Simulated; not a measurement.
Reaction (redistribution): `F[SiH2][AlH2]` + `C=CC(N)[SeH]` → `C=C[SiH2][AlH2]` + `NC(F)[SeH]`

Program: an electronic-structure code. Geometries: PBE0-D4/def2-TZVP. ΔE: electronic, gas phase. CCSD(T)/CBS adds triple-zeta CCSD(T) − MP2 to the extrapolated MP2 energy (def2 sets, frozen cores). DFT in def2-TZVPP. B3LYP here is the variant with VWN-RPA as its local correlation; programs differ in this. For Se outer-core shells are correlated without core-valence functions, which leaves a few kJ/mol of doubt a bond. Scalar relativity is left out up to krypton. One conformer a species, not always the lowest.

Is it downhill or uphill in electronic energy at CCSD(T)/CBS, and by how much? (Best estimate.)

Computed: Uphill: ΔE = +1.69 eV.

What do these levels give: PBE-D4, r2SCAN-D4, B3LYP-D4, ωB97X-V, B2PLYP, r2SCAN, B3LYP, MP2/def2-TZVPP, SCS-MP2/def2-TZVPP, CCSD/def2-TZVPP, CCSD(T)/def2-TZVPP, HF/def2-QZVPP? (Estimate.)

The calculation gave: PBE-D4 1.41, r2SCAN-D4 1.50, B3LYP-D4 1.56, ωB97X-V 1.55, B2PLYP 1.62, r2SCAN 1.49, B3LYP 1.53, MP2/def2-TZVPP 1.77, SCS-MP2/def2-TZVPP 1.74, CCSD/def2-TZVPP 1.67, CCSD(T)/def2-TZVPP 1.65, HF/def2-QZVPP 1.70 eV.

Largest T1 diagnostic among the species: 0.012.

From PBE to PBE0 (25 % exact exchange), in def2-TZVPP and without D4, ΔE moves by +0.08 eV.

Wall times of runs on species here (7 to 12 atoms): PBE-D4/def2-TZVPP single point (4 runs), 1.2 to 4 s each; CCSD(T)/def2-TZVPP single point (4 runs), 20 s to 7.4 min each. They ran on 2 to 4 threads of various AMD EPYC, Arm Neoverse and Intel Xeon processors. The hosts were shared with other jobs. The program was a development build.
